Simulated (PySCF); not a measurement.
CH5AlCl2O, neutral, multiplicity 1.

```xyz
10

Al     0.0806    -0.3701     0.0000
Cl     0.4314     0.7466    -1.7925
Cl     0.4314     0.7466     1.7925
C      0.3609    -2.2844     0.0000
H     -0.0775    -2.7610    -0.8925
H     -0.0775    -2.7610     0.8925
H      1.4386    -2.5198     0.0000
O     -1.8784     0.0080     0.0000
H     -2.0675     0.5558     0.7810
H     -2.0675     0.5558    -0.7810
```

Geometry optimised at ωB97X-D3(BJ)/def2-SVP. The structure was generated by enumeration; whether it is a known compound was not checked.

Computed with PBE0/pcSseg-1 (PySCF). Non-relativistic, no solvent.

Problem. Give the absolute GIAO shielding of each atom: isotropic value and principal components (ppm). (Estimate from the structure and the level; the computed values follow.)

Solution. 
```csv
atom,σ(iso),σ11,σ22,σ33,span
Al1,420.0,351.9,396.3,511.7,159.8
Cl2,943.1,857.2,913.6,1058.6,201.4
Cl3,943.1,857.2,913.6,1058.6,201.4
C4,195.5,190.5,197.7,198.3,7.8
H5,31.7,26.8,29.1,39.2,12.4
H6,31.7,26.8,29.1,39.2,12.4
H7,31.5,27.0,28.6,38.9,11.9
O8,264.0,216.6,285.3,290.1,73.5
H9,27.8,19.6,25.2,38.7,19.2
H10,27.8,19.6,25.2,38.7,19.2
```
